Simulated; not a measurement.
A set of 12 reactions (hydrogenolysis), with CCSD(T)/CBS values in kJ/mol:

```json
{"reaction": "`C[S][SnH]([Cl])[Cl]` + H₂ → `C[S][SnH2][Cl]` + HCl", "ΔE": "77.9"}
{"reaction": "`C=C(S)I` + H₂ → `C=CS` + HI", "ΔE": "-63.1"}
{"reaction": "`C[O][Ga]([OH])[OH]` + H₂ → `C[O][GaH][OH]` + H₂O", "ΔE": "29.0"}
{"reaction": "`OB[SiH](F)[AlH2]` + H₂ → `OB[SiH2][AlH2]` + H–F", "ΔE": "86.7"}
{"reaction": "`FC(F)(F)C(Cl)(Cl)Cl` + H₂ → `FC(F)(F)C(Cl)Cl` + HCl", "ΔE": "-112.7"}
{"reaction": "`N=C[SiH2]CBr` + H₂ → `N=C[SiH3]` + `CBr`", "ΔE": "-19.3"}
{"reaction": "`NC([SiH3])[SiH2]O` + H₂ → `NC[SiH2]O` + SiH₄", "ΔE": "-30.1"}
{"reaction": "`O[SiH](O)[SiH2][SiH3]` + H₂ → `O[SiH](O)[SiH3]` + SiH₄", "ΔE": "-10.5"}
{"reaction": "`OC(O)(F)CF` + H₂ → `OC(O)CF` + H–F", "ΔE": "-43.6"}
{"reaction": "`[NH2][Al]([SH])[SH]` + H₂ → `[SH][AlH][SH]` + NH₃", "ΔE": "68.8"}
{"reaction": "`[CH3][GeH]([F])[CH]=O` + H₂ → `[CH3][GeH2][CH]=O` + H–F", "ΔE": "40.8"}
{"reaction": "`FC(F)[C@H]1O[C@H]1F` + H₂ → `FC1CO1` + `FCF`", "ΔE": "-37.9"}
```

Isolated molecules relaxed with PBE0-D4/def2-TZVP; ΔE leaves out vibrations. CCSD(T)/CBS adds triple-zeta CCSD(T) − MP2 to the extrapolated MP2 energy (def2 sets, frozen cores). Small cases extrapolate CCSD(T) itself. Functionals use def2-TZVPP. B3LYP here is the variant with VWN-RPA as its local correlation; programs differ in this. Elements past krypton have def2 core potentials. For Br, Ga, Ge, I, Sn outer-core shells are correlated without core-valence functions, which leaves a few kJ/mol of doubt a bond. Scalar relativity is left out up to krypton. Each species was taken in one conformer, which may not be the lowest.

**Question.** Give the mean, mean absolute and largest difference (level minus CCSD(T)/CBS, kJ/mol) for: r2SCAN-D4, PBE0-D4, B3LYP-D4, ωB97X-V, B2PLYP, r2SCAN, B3LYP, MP2/def2-TZVPP, SCS-MP2/def2-TZVPP, CCSD/def2-TZVPP, CCSD(T)/def2-TZVPP, HF/def2-QZVPP, SCS-MP2/def2-QZVPP, CCSD/CBS(def2). (Best estimate.)

**Answer.** The calculation gave: 
```csv
level,mean,mean absolute,largest
r2SCAN-D4,4.8,5.6,21.4
PBE0-D4,-2.0,4.8,8.8
B3LYP-D4,0.6,3.8,10.6
ωB97X-V,-0.3,5.6,16.2
B2PLYP,-3.6,7.1,-11.2
r2SCAN,3.3,5.0,21.0
B3LYP,-8.2,11.6,-19.8
MP2/def2-TZVPP,3.3,3.7,10.1
SCS-MP2/def2-TZVPP,-0.7,4.3,-10.6
CCSD/def2-TZVPP,-7.0,7.5,-15.5
CCSD(T)/def2-TZVPP,-2.5,4.1,-10.0
HF/def2-QZVPP,-18.3,22.4,-43.8
SCS-MP2/def2-QZVPP,0.6,3.8,-8.6
CCSD/CBS(def2),-4.6,4.6,-9.3
```

The largest T1 diagnostic in the set is 0.015, for `OB[SiH2][AlH2]` (customary mark 0.02).

CCSD(T)/CBS is a level of theory with its own doubt, and the functionals carry their triple-zeta basis error, so these figures describe this set and don't rank the functionals.

Wall times of runs on species here (2 to 14 atoms): PBE0-D4/def2-TZVPP single point (33 runs), 0.05 to 6 s each on 2 to 4 threads, plus one NVIDIA H100 GPU for one of the runs; wB97X-V/def2-TZVPP single point (33 runs), 0.15 to 14 s each on 2 to 4 threads, plus one NVIDIA H100 GPU for one of the runs; CCSD(T)/def2-TZVPP single point (33 runs), 0.1 s to 18 min each on 2 to 4 threads, plus one NVIDIA H100 GPU for 7 of the runs; PBE0-D4/def2-TZVP vibrational analysis (25 runs), 0.15 s to 5.9 min each on 2 to 4 threads, plus one NVIDIA H100 GPU for 3 of the runs. They ran on various AMD EPYC, Arm Neoverse and Intel Xeon processors (where recorded). Some hosts and some GPUs were shared, and the program was a development build.
